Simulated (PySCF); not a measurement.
hydroxymethyl(methoxy)borinic acid (C₂H₇BO₃), SMILES OCB(O)OC. Atoms are numbered in the order given.

```xyz
13

C      2.4757    -0.1248    -0.2481
O      1.2696     0.6080    -0.1377
B      0.0639     0.0121     0.0293
O     -0.0803    -1.3405     0.0691
C     -1.2466     0.8983     0.2074
O     -2.4197     0.0609     0.1678
H      2.3012    -1.2111    -0.2148
H      3.1504     0.1556     0.5773
H      2.9711     0.1311    -1.1989
H     -1.0260    -1.5186     0.2177
H     -1.2317     1.3850     1.1992
H     -1.3052     1.7245    -0.5250
H     -2.7115     0.0051    -0.7507
```

Geometry optimised at B3LYP-D3(BJ)/def2-SVP. One conformer was computed; it need not be the lowest.

All values below come from PBE/def2-TZVP (PySCF).

ESP charges are fitted to the potential on shells at 1.4 to 2.0 van der Waals radii. Atomic charges (e):

```
atom  Mulliken  ESP fit    IAO  meta-Löwdin
----  --------  -------  -----  -----------
C1       -0.20    -0.18  -0.22        -0.14
O2       -0.25    -0.42  -0.37        -0.35
B3        0.16     0.64   0.45         0.38
O4       -0.38    -0.60  -0.55        -0.51
C5       -0.13    -0.10  -0.24        -0.15
O6       -0.46    -0.57  -0.54        -0.53
H7        0.13     0.11   0.15         0.12
H8        0.12     0.12   0.15         0.12
H9        0.12     0.12   0.15         0.12
H10       0.32     0.35   0.37         0.35
H11       0.13     0.10   0.17         0.14
H12       0.12     0.04   0.14         0.11
H13       0.31     0.38   0.36         0.34
```

Give the Mayer and Wiberg (Löwdin basis) orders of the bonds. (An estimate is asked for; the answer gives what the named calculation found.)


| bond | Mayer | Wiberg |
|---|---|---|
| C1–O2 | 0.93 | 1.41 |
| O2–B3 | 1.31 | 1.87 |
| B3–O4 | 1.37 | 2.00 |
| B3–C5 | 1.03 | 1.19 |
| C5–O6 | 0.95 | 1.50 |
| C1–H7 | 0.96 | 0.92 |
| C1–H8 | 0.97 | 0.94 |
| C1–H9 | 0.97 | 0.94 |
| O4–H10 | 0.84 | 0.90 |
| C5–H11 | 0.93 | 0.84 |
| C5–H12 | 0.94 | 0.85 |
| O6–H13 | 0.90 | 1.03 |
